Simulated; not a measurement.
Values are calculated unless marked as measured or tabulated.
Hs2+, 106 electrons, occupied as [Rn] 5f14 6d4.75 7s1.25 (fractional occupations, a model configuration).

Code: a radial shooting solver on a logarithmic mesh with Libxc functionals. Model: scalar-relativistic Kohn-Sham, LDA (Slater exchange, Perdew-Wang correlation), spin-polarised, spherical densities, point nucleus; open shells are filled with parallel spins first (spin-orbit coupling, left out, can overturn this in heavy ions).

Energy parts (Ry):
part                        energy
total                  -85206.9969
kinetic                110835.5562
electron-nucleus      -225335.2745
Hartree                 30526.9423
exchange-correlation    -1234.2209

Orbitals (lengths in bohr, moments of r in powers of bohr; r(90%) holds 90 % of the orbital's charge):
| orbital | occ. | eigenvalue (Ry) | <r^4> | r(90%) |
|---|---|---|---|---|
| 1s up | 1 | -12866.10 | 7.711e-08 | 0.0198 |
| 1s down | 1 | -12866.10 | 7.711e-08 | 0.0198 |
| 2s up | 1 | -2574.242 | 9.641e-06 | 0.0693 |
| 2s down | 1 | -2574.231 | 9.641e-06 | 0.0693 |
| 2p up | 3 | -1972.502 | 0.00001109 | 0.0717 |
| 2p down | 3 | -1972.492 | 0.00001109 | 0.0717 |
| 3s up | 1 | -683.1462 | 0.0003425 | 0.169 |
| 3s down | 1 | -683.1411 | 0.0003425 | 0.169 |
| 3p up | 3 | -522.0151 | 0.0004880 | 0.185 |
| 3p down | 3 | -522.0099 | 0.0004879 | 0.185 |
| 3d up | 5 | -418.7758 | 0.0003893 | 0.175 |
| 3d down | 5 | -418.7682 | 0.0003893 | 0.175 |
| 4s up | 1 | -191.6418 | 0.006467 | 0.349 |
| 4s down | 1 | -191.6326 | 0.006467 | 0.349 |
| 4p up | 3 | -139.5425 | 0.01022 | 0.392 |
| 4p down | 3 | -139.5334 | 0.01022 | 0.392 |
| 4d up | 5 | -100.2437 | 0.01244 | 0.414 |
| 4d down | 5 | -100.2334 | 0.01243 | 0.413 |
| 4f up | 7 | -62.60294 | 0.01164 | 0.408 |
| 4f down | 7 | -62.59323 | 0.01164 | 0.408 |
| 5s up | 1 | -48.68089 | 0.09664 | 0.683 |
| 5s down | 1 | -48.66133 | 0.09663 | 0.683 |
| 5p up | 3 | -31.52729 | 0.1750 | 0.794 |
| 5p down | 3 | -31.50839 | 0.1748 | 0.793 |
| 5d up | 5 | -17.48677 | 0.3131 | 0.920 |
| 5d down | 5 | -17.46508 | 0.3117 | 0.919 |
| 5f up | 7 | -4.63478 | 1.025 | 1.23 |
| 5f down | 7 | -4.58738 | 0.9795 | 1.22 |
| 6s up | 1 | -9.28250 | 1.920 | 1.44 |
| 6s down | 1 | -9.19126 | 1.873 | 1.43 |
| 6p up | 3 | -4.99175 | 5.102 | 1.85 |
| 6p down | 3 | -4.82847 | 4.922 | 1.83 |
| 6d up | 4.75 | -1.81891 | 26.07 | 2.79 |
| 6d down | 0 | -1.59643 | 28.70 | 2.86 |
| 7s up | 1 | -1.87264 | 63.40 | 3.48 |
| 7s down | 0.25 | -1.67009 | 73.62 | 3.62 |

The highest occupied level is 7s down at -22.723 eV. Summed over all electrons, <r^2> = 61.71 bohr^2, which gives a Langevin (diamagnetic) susceptibility term of -48.9 x 10^-6 cm^3/mol. The density falls to 0.001 e/bohr^3 at r = 3.97 bohr.

Run on one thread of a shared host, so times are rough (Arm Neoverse N1): 0.5 s of CPU time, 0.5 s wall, 14 iterations on 2626 mesh points.
